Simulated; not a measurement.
Born–Oppenheimer molecular dynamics of C₂H₈Si₂ (12 atoms, charge 0, multiplicity 1). It starts from a relaxed structure.

All numbers below come from RKS B3LYP-D4/6-31G*.

| Item | Value |
| --- | --- |
| ensemble | NVT, Nosé–Hoover chain |
| time step | 3 fs |
| steps asked | 40 |
| set temperature | 500 K |
| thermostat | time constant 100 fs, chain length 1 |
| seed | 822905 |

First frame:

```xyz
12
Properties=species:S:1:pos:R:3
C -0.877 1.162 -0.645
C -0.465 0.077 0.352
Si 1.364 -0.069 0.921
Si 0.209 -1.608 -0.277
H -0.153 1.254 -1.464
H -1.851 0.940 -1.099
H -0.945 2.145 -0.163
H -1.176 -0.030 1.177
H 1.617 -0.223 2.376
H 2.319 0.859 0.265
H 0.380 -1.724 -1.746
H -0.346 -2.840 0.338
```

Problem. What does the run give?

Solution. The run went to its last step.

```
steps done                                               : 40
time covered                                             : 120 fs
mean temperature over the second half                    : 409 K
spread of the potential energy over the second half      : 75.7 meV per atom
mean potential energy of the second half above the start : 819.4 meV per atom
```

The conserved energy changed by up to 11000 meV per atom, so the integration failed: the time step of 3 fs is too long for the fastest motions that this run met, and the later frames carry no physical meaning.

Problem. What happens to the structure?

Solution. Parted: C1–H5 1.10 → 3.01 Å, C1–H6 1.10 → 20.19 Å, C2–Si3 1.92 → 2.48 Å. Joined: C1–Si3 3.00 → 1.87 Å. It ends as C2H6Si2 + H + H. Pairs count as bonded within 1.25 times the sum of covalent radii (0.12 Å more for H–H). This is one draw of velocities; another would differ in detail.

Problem. How do temperature and energy run in time?

Solution. 
```tsv
time (fs)	T (K)	potential energy less start (eV)	conserved less start (meV/atom)
0.0	500	0.000	0.00
6.0	292	0.413	12.03
12.0	520	1.469	124.35
18.0	935	1.006	130.27
24.0	81014	6.788	9915.58
30.0	32878	7.756	9931.24
36.0	8218	8.275	9972.15
42.0	2022	7.882	9986.51
48.0	547	7.650	10001.48
54.0	282	8.079	10088.15
60.0	1028	8.396	10297.34
66.0	1068	11.084	10918.70
72.0	216	11.115	10915.81
78.0	133	10.897	10915.89
84.0	186	10.495	10915.87
90.0	239	9.968	10915.49
96.0	227	9.483	10914.82
102.0	155	9.177	10914.34
108.0	97	9.001	10914.23
114.0	72	8.863	10914.12
120.0	56	8.753	10914.05
```

Time of the run: 2.5 min on 1 thread of Arm Neoverse V1, with other jobs on the host, peak memory 0.15 GiB.
